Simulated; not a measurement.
Calculated with an electronic-structure code (gas phase, PBE0-D4/def2-TZVP geometries, no zero-point term in ΔE). CCSD(T)/CBS adds triple-zeta CCSD(T) − MP2 to the extrapolated MP2 energy (def2 sets, frozen cores). DFT in def2-TZVPP. For Li outer-core shells are correlated without core-valence functions, which leaves a few kJ/mol of doubt a bond. Each species was taken in one conformer, which may not be the lowest.

Consider the substitution at a C–N bond: `CN([SiH3])[SiH2]O` + `[Li][SH]` → `[Li][S]C` + `O[SiH2]N[SiH3]`.

`CN([SiH3])[SiH2]O`:

```xyz
14

C     1.553    0.084   -0.191
N     0.154    0.086    0.228
Si   -0.231   -0.908    1.591
Si   -1.017    0.884   -0.744
O    -1.635    0.008   -1.996
H     1.746    0.902   -0.891
H     1.841   -0.854   -0.682
H     2.220    0.229    0.666
H     0.577   -0.483    2.769
H    -1.679   -0.770    1.879
H     0.092   -2.340    1.334
H    -2.190    1.192    0.100
H    -0.342    2.092   -1.292
H    -1.089   -0.121   -2.771
```

`[Li][SH]`:

Z-matrix (Å, degrees):
```
S
Li 1 2.139
H 1 1.344 2 95.9
```

`[Li][S]C`:

Cartesian coordinates in Å:
```
Li 0.495 -2.509 0.486
S 0.565 -0.472 1.114
C -0.153 0.568 -0.199
H -1.177 0.276 -0.438
H -0.174 1.601 0.150
H 0.444 0.536 -1.113
```

`O[SiH2]N[SiH3]`:

```xyz
11

O     1.966   -0.917    0.673
Si    0.337   -1.002    0.889
N    -0.585   -0.276   -0.368
Si   -0.722    1.408   -0.736
H     2.335   -1.322   -0.113
H     0.130   -0.287    2.166
H    -0.119   -2.417    0.953
H    -1.073   -0.917   -0.977
H    -0.049    1.769   -2.014
H    -0.074    2.144    0.378
H    -2.147    1.816   -0.853
```

(1) Is it downhill or uphill in electronic energy at CCSD(T)/CBS, and by how much? (Estimate.)

(2) What do these levels give: PBE-D4, r2SCAN-D4, PBE0-D4, ωB97M-V, r2SCAN, PBE0, HF/def2-TZVPP, SCS-MP2/def2-TZVPP, CCSD(T)/def2-TZVPP, MP2/def2-QZVPP, SCS-MP2/def2-QZVPP, CCSD/CBS(def2)? (Estimate.)

Largest T1 diagnostic among the species: 0.011.

Answers

(1) The program gave: Downhill: ΔE = -3.3 kJ/mol.

(2) Computed: PBE-D4 -3.0, r2SCAN-D4 -3.6, PBE0-D4 -2.8, ωB97M-V -2.3, r2SCAN -5.0, PBE0 -6.4, HF/def2-TZVPP -7.6, SCS-MP2/def2-TZVPP -2.9, CCSD(T)/def2-TZVPP 0.2, MP2/def2-QZVPP -4.2, SCS-MP2/def2-QZVPP -5.0, CCSD/CBS(def2) -3.9 kJ/mol.

The D4 term adds +6.2 kJ/mol with B3LYP and +3.7 kJ/mol with PBE0; it sums over pairs of atoms, weighted by their polarisabilities, and B3LYP, whose exchange is more repulsive, gets the larger term. In def2-TZVPP, CCSD(T) changes the Hartree–Fock value by +7.8 kJ/mol (the triples alone add +0.6 kJ/mol) and MP2 changes it by +5.4 kJ/mol.

B3LYP here is the variant with VWN-RPA as its local correlation; programs differ in this.

Wall-clock times of runs on species here (3 to 14 atoms): PBE-D4/def2-TZVPP single point (4 runs), 0.66 to 7 s each on 2 to 4 threads, plus one NVIDIA H100 GPU for one of the runs; B97M-V/def2-TZVPP single point (2 runs), 1.6 to 2.9 s each on 2 threads; wB97M-V/def2-TZVPP single point (4 runs), 2.5 to 11 s each on 2 to 4 threads, plus one NVIDIA H100 GPU for one of the runs; CCSD(T)/def2-TZVPP single point (4 runs), 0.96 to 79 s each on 2 to 4 threads, plus one NVIDIA H100 GPU for one of the runs; MP2/def2-QZVPP single point (2 runs), 13 to 15 s each on 2 to 4 threads, plus one NVIDIA H100 GPU for one of the runs; CCSD(T)/def2-QZVPP single point (2 runs), 4.6 s to 5.2 min each on 2 threads. They ran on AMD EPYC 7R13 or Arm Neoverse V2 (where recorded). Some hosts and some GPUs were shared, so the times are rough. The program was a development build.
